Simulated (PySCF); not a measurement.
Job file and geometry (Å, from GFN2-xTB) of an NMR shielding run on SMILES [Cl][GeH2][CH2][SiH2]CCC, C$_{4}$H$_{13}$ClGeSi, GIAO PBE0/pcSseg-1 NMR shielding, non-relativistic, gas phase (PySCF); density fitting, a coarse starting grid and PySCF grid level 2 are the driver's defaults:

```
$ OMP_NUM_THREADS=1 python probes_run.py task.json out

{"job": {"kind": "nmr", "xc": "PBE0", "basis": "pcSseg-1"}, "charge": 0, "multiplicity": 1}
C      3.039330     0.814949     0.170692
C      1.957736     0.266660    -0.753517
C      0.664864    -0.027979    -0.000897
Si    -0.712318    -0.736872    -1.100003
C     -2.189613    -1.181200     0.017763
Ge    -2.730365     0.244332     1.269766
Cl    -3.169014     2.012552     0.221339
H      2.709380     1.742535     0.634407
H      3.263152     0.099891     0.960117
H      3.955535     1.013080    -0.381215
H      2.316500    -0.649004    -1.228394
H      1.757214     0.988663    -1.547512
H      0.882013    -0.720880     0.816484
H      0.309229     0.896203     0.464936
H     -1.123623     0.243155    -2.111612
H     -0.269678    -1.968517    -1.772165
H     -1.959178    -2.069293     0.603465
H     -3.046513    -1.429822    -0.607300
H     -3.987156    -0.119540     2.043676
H     -1.672644     0.591766     2.296934
```

Q: Write the output of this run.

A: 
```
coarse grid: 73000 points
cycle   1  E = -2985.8860677167  dE = -3.246e-01  |g| = 9.909e-01  |ddm| = 3.936e+00
cycle   2  E = -2985.8376141283  dE =  4.845e-02  |g| = 1.075e+00  |ddm| = 1.276e+00
cycle   3  E = -2985.9935181263  dE = -1.559e-01  |g| = 7.905e-02  |ddm| = 7.872e-01
cycle   4  E = -2985.9946316922  dE = -1.114e-03  |g| = 2.059e-02  |ddm| = 8.763e-02
cycle   5  E = -2985.9947419254  dE = -1.102e-04  |g| = 5.104e-03  |ddm| = 2.384e-02
cycle   6  E = -2985.9947478864  dE = -5.961e-06  |g| = 1.538e-03  |ddm| = 5.549e-03
final grid: 151384 points
cycle   7  E = -2985.9947378291  dE =  2.928e-07  |g| = 1.930e-03  |ddm| = 3.917e-03
cycle   8  E = -2985.9947369777  dE =  8.514e-07  |g| = 2.639e-03  |ddm| = 4.409e-03
cycle   9  E = -2985.9947388427  dE = -1.865e-06  |g| = 1.505e-04  |ddm| = 2.548e-03
cycle  10  E = -2985.9947388480  dE = -5.343e-09  |g| = 2.276e-05  |ddm| = 1.601e-04
cycle  11  E = -2985.9947388481  dE = -9.459e-11  |g| = 3.797e-06  |ddm| = 1.975e-05
converged SCF energy = -2985.9947388481

GIAO shielding tensors (ppm)
atom      isotropic    diamagn.    paramagn.     s11        s22        s33       span
  0 C      165.646     245.239     -79.593    150.778    158.322    187.838     37.059
  1 C      164.134     246.884     -82.750    156.480    162.183    173.740     17.260
  2 C      168.565     257.295     -88.731    154.776    159.818    191.100     36.324
  3 Si     390.863     881.994    -491.131    359.475    376.466    436.647     77.172
  4 C      186.329     256.523     -70.194    177.104    184.215    197.668     20.564
  5 Ge    1355.323    2755.242   -1399.920   1202.327   1351.213   1512.428    310.101
  6 Cl    1046.427    1149.187    -102.760   1005.433   1036.087   1097.760     92.328
  7 H       30.663      29.504       1.160     26.474     29.489     36.027      9.553
  8 H       30.741      29.325       1.416     26.786     29.020     36.416      9.630
  9 H       30.323      26.894       3.429     25.421     27.282     38.265     12.843
 10 H       30.365      31.258      -0.893     24.525     30.557     36.015     11.490
 11 H       30.342      31.552      -1.210     24.828     30.646     35.552     10.723
 12 H       31.169      35.684      -4.516     26.197     32.349     34.960      8.763
 13 H       30.707      36.133      -5.426     24.617     31.195     36.310     11.693
 14 H       27.356      30.867      -3.510     23.964     26.639     31.466      7.502
 15 H       27.384      30.592      -3.209     23.206     26.011     32.933      9.727
 16 H       31.666      31.948      -0.282     26.165     28.587     40.246     14.080
 17 H       31.139      29.072       2.067     25.729     28.570     39.117     13.389
 18 H       26.259      27.110      -0.851     18.693     21.416     38.667     19.974
 19 H       26.405      29.584      -3.179     20.535     21.768     36.912     16.377
```

Relativistic effects, spin–orbit coupling among them, are left out; they matter for Ge and for the light atoms bonded to it.

Size and cost of the density-fitted run: 222 basis functions, 23 s wall time on 1 thread of an AMD EPYC 9R45 96-Core, shared host; peak memory 1.1 GiB.
